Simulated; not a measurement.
The numbers below are computed, except where a source is named.
Db II, configuration [Rn] 5f14 6d2 7s2. Level of theory: scalar-relativistic Kohn-Sham, r2SCAN, spin-polarised, spherical densities, finite nucleus; open shells are filled with parallel spins first (spin-orbit coupling, left out, can overturn this in heavy ions); meta-GGA in the generalised Kohn-Sham scheme; Fermi nuclear charge, rms radius 5.96 fm (estimated from 0.836 A^(1/3) + 0.57 fm) (a radial shooting solver on a logarithmic mesh with Libxc functionals).

Local quantities along the radius. ELF = 1/(1 + alpha^2) is the electron localisation function; alpha = (tau - tau_W)/tau_unif compares the Pauli kinetic energy density with that of the uniform gas (summed over spins); -r V(r) is the screened charge that the Kohn-Sham potential of spin up presents (atomic units); s = |grad rho|/(2 (3 pi^2)^(1/3) rho^(4/3)) is the reduced gradient. tau is taken from the large components.

r (bohr),ELF,alpha,-r V(r),s
0.0005596,1.000,0.01342,104.6,1.263
0.0006515,1.000,0.01452,104.5,1.168
0.0007645,1.000,0.01591,104.5,1.080
0.0008972,1.000,0.01759,104.3,1.002
0.001044,1.000,0.01952,104.2,0.9379
0.001226,1.000,0.02202,104.1,0.8797
0.001438,0.999,0.02517,103.9,0.8307
0.001674,0.999,0.02895,103.7,0.7921
0.001965,0.999,0.03409,103.5,0.7596
0.002306,0.998,0.04091,103.2,0.7350
0.002684,0.998,0.04961,102.9,0.7188
0.00315,0.996,0.06223,102.5,0.7090
0.003667,0.994,0.07915,102.1,0.7067
0.004304,0.989,0.1050,101.6,0.7115
0.00505,0.980,0.1439,101.1,0.7230
0.00588,0.961,0.2003,100.5,0.7391
0.0069,0.921,0.2928,99.78,0.7585
0.008097,0.839,0.4382,98.95,0.7739
0.009426,0.706,0.6455,98.01,0.7737
0.01106,0.531,0.9393,96.87,0.7400
0.01298,0.392,1.246,95.62,0.6549
0.01511,0.336,1.406,94.36,0.5304
0.01773,0.365,1.318,92.85,0.3945
0.02081,0.475,1.050,91.14,0.3058
0.02423,0.610,0.7988,89.37,0.2836
0.02843,0.716,0.6301,87.26,0.3116
0.03336,0.752,0.5750,84.89,0.3698
0.03884,0.713,0.6352,82.41,0.4329
0.04558,0.582,0.8478,79.52,0.4769
0.05349,0.414,1.191,76.35,0.4465
0.06227,0.348,1.370,73.07,0.3294
0.07307,0.432,1.147,69.60,0.2128
0.08507,0.592,0.8301,66.07,0.2020
0.09983,0.694,0.6644,62.05,0.2755
0.1172,0.659,0.7192,57.77,0.3779
0.1364,0.488,1.024,53.47,0.4315
0.16,0.332,1.419,48.80,0.3352
0.1878,0.407,1.206,44.41,0.1764
0.2187,0.607,0.8040,40.22,0.1757
0.2566,0.709,0.6410,35.79,0.2912
0.3011,0.646,0.7406,31.40,0.4445
0.3505,0.432,1.147,27.39,0.5377
0.4114,0.286,1.580,23.55,0.4068
0.4827,0.434,1.141,20.08,0.2221
0.562,0.618,0.7863,16.99,0.2465
0.6595,0.632,0.7628,13.87,0.3511
0.7739,0.548,0.9076,11.08,0.4398
0.901,0.478,1.046,8.906,0.4837
1.057,0.471,1.060,7.090,0.5155
1.241,0.499,1.003,5.676,0.5854
1.444,0.488,1.024,4.620,0.6999
1.695,0.408,1.206,3.751,0.8384
1.973,0.313,1.482,3.127,0.9259
2.316,0.282,1.596,2.684,0.9466
2.718,0.347,1.371,2.351,1.004
3.164,0.449,1.107,2.076,1.220
3.713,0.471,1.059,1.806,1.698
4.357,0.371,1.301,1.668,2.578
5.072,0.194,2.040,1.072,4.127
5.952,0.052,4.277,1.268,7.343
6.985,0.007,11.81,1.168,14.40
8.131,0.001,40.52,1.084,30.32

On this mesh the ELF has minima near r = 0.015, 0.062, 0.16, 0.41, 2.3 bohr, which separate the shells, and maxima near 0.033 (0.75), 0.100 (0.69), 0.26 (0.71), 0.66 (0.63), 1.2 (0.50), 3.7 (0.47).

Self-consistent cycle (total energy in hartree, residual of the potential): 1: -39436.38841, 2e+01; 2: -39450.53458, 1e+01; 3: -39452.82120, 2e+00; 4: -39452.77631, 2e-01; 5: -39452.86017, 3e-01; 6: -39452.89106, 1e-02; 7: -39452.89358, 4e-03; 8: -39452.89351, 4e-04; 9: -39452.89352, 4e-05; 10: -39452.89352, 1e-05; 11: -39452.89352, 2e-05; 12: -39452.89352, 3e-06.

Timing: the calculation behind this took 0.38 s (wall time) on one thread (processor not recorded).
